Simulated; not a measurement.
Effect of the nuclear size on the astatine ion At2+, [Hg] 6p3. Calculated with a radial shooting solver on a logarithmic mesh with Libxc functionals: Dirac Kohn-Sham, relativistic LDA (MacDonald-Vosko exchange, VWN5 correlation), spin-unpolarised, spherical densities, finite nucleus; open shells fill j = l - 1/2 first; Fermi nuclear charge, rms radius 5.5391 fm. The rms radius is varied about that value; shifts are against it.

| rms radius (fm) | total energy shift (eV) | density at nucleus (e/bohr^3) | 1s1/2 shift (meV) | 2s1/2 shift (meV) | 5p1/2 shift (meV) | 6s1/2 shift (meV) | 6p1/2 shift (meV) | 6p3/2 shift (meV) | 7s1/2 (empty) shift (meV) |
|---|---|---|---|---|---|---|---|---|---|
| 4.8412 | -41.0 | 3.672e+06 | -16100 | -2520 | 0.314 | -4.87 | 0.416 | 0.670 | -0.982 |
| 5.0572 | -28.6 | 3.597e+06 | -11200 | -1760 | 0.218 | -3.40 | 0.290 | 0.468 | -0.686 |
| 5.5391 | 0 | 3.446e+06 | 0.000 | 0.000 | 0.000 | 0.000 | 0.000 | 0.000 | 0.000 |
| 5.733 | 11.9 | 3.391e+06 | 4680 | 732 | -0.089 | 1.41 | -0.121 | -0.195 | 0.285 |
| 6.3146 | 48.9 | 3.24e+06 | 19200 | 3010 | -0.363 | 5.81 | -0.495 | -0.799 | 1.17 |

Slopes of the eigenvalues against <r^2> in GHz/fm^2, as finite differences over the two radii next to the reference (eigenvalue slopes, not the field-shift constants of lines): 1s1/2 528000, 2s1/2 82600, 5p1/2 -10.2, 6s1/2 160, 6p1/2 -13.6, 6p3/2 -22.0, 7s1/2 (empty) 32.2.

Time and hardware: 5 timed runs behind this took 0.24 to 0.25 s of wall time each (median 0.25 s), on one thread (processor not recorded).
